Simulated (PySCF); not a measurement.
Below is a simulated gas-phase C 1s photoelectron spectrum of `O=[C]([GeH2][O]C(C)C)O`.

Every computed line was given a Gaussian of 0.5 eV full width at half maximum and an area set by the number of equivalent atoms; the highest printed point is 100. Computed with delta-SCF UKS SCAN, pcX-2 on the ionised atom, pcseg-1 elsewhere, spin-free X2C in PySCF.

binding energy (eV), intensity and a bar:
```
    289.7          1 
    289.8          2 #
    289.9          8 ##
    290.0         20 ######
    290.1         42 #############
    290.2         70 #####################
    290.3         94 ############################
    290.4        100 ##############################
    290.5         85 ##########################
    290.6         59 ##################
    290.7         32 ##########
    290.8         14 ####
    290.9          5 #
    291.0          1 
    291.1          0 
    291.2          0 
    291.3          0 
    291.4          1 
    291.5          2 #
    291.6          7 ##
    291.7         16 #####
    291.8         29 #########
    291.9         43 #############
    292.0         50 ###############
    292.1         47 ##############
    292.2         35 ###########
    292.3         21 ######
    292.4         10 ###
    292.5          4 #
    292.6          1 
    292.7          0 
    292.8          0 
    292.9          0 
    293.0          0 
    293.1          0 
    293.2          0 
    293.3          0 
    293.4          0 
    293.5          0 
    293.6          0 
    293.7          0 
    293.8          1 
    293.9          2 #
    294.0          7 ##
    294.1         16 #####
    294.2         29 #########
    294.3         42 #############
    294.4         50 ###############
    294.5         47 ##############
    294.6         36 ###########
    294.7         22 #######
    294.8         11 ###
    294.9          4 #
    295.0          1 
    295.1          0
```

Problem. Count the maxima, the lines and the sites behind this envelope.

Solution. The curve has 3 maxima (at 290.4, 292.0 and 294.4 eV). Under it lie 3 lines from 3 inequivalent carbon sites.

Problem. Decompose the envelope and assign each component. Numbering: `[CH3:1][CH:2]([CH3:3])[O:4][GeH2:5][C:6](=[O:7])[OH:8]`.

Solution. 
| position (eV) | relative area | line | atoms | environment |
| --- | --- | --- | --- | --- |
| 290.38 | 2 | C 1s | C1/C3 | methyl carbon |
| 292.02 | 1 | C 1s | C2 | sp3 carbon bound to oxygen |
| 294.42 | 1 | C 1s | C6 | carbonyl carbon |

The listed C 1s values span 4.04 eV, from C1/C3 (bonded to C and 3 H) to C6 (bonded to O (double bond), O and Ge). The widest gap between neighbouring values is 2.40 eV, between 292.02 and 294.42 eV. Summing the Pauling electronegativity differences to the bonded atoms, each weighted by its formal bond order, gives -1.05 for the lowest site and +2.13 for the highest; no listed site has a larger sum than the highest.

No satellites, vibrations or lifetime broadening are included. One atom of each set of topologically equivalent atoms was ionised and stands for the set; in this conformer not all members are related by symmetry, and their own values weren't computed. Isolated species at its PBE0-D3(BJ)/def2-SVP geometry (one conformer only).

The values belong to the conformer `[CH3:1][CH:2]([CH3:3])[O:4][GeH2:5][C:6](=[O:7])[OH:8]`: C1–C2–O4–Ge5 -128°, C2–O4–Ge5–C6 66°, O4–Ge5–C6–O7 177°, H–O8–C6–Ge5 180°.

Time and hardware: the PySCF run behind this (18 atoms in its input) took 85 s of wall time on one thread of Arm Neoverse V2, with a peak memory of 0.87 GiB. The host was shared with other jobs.
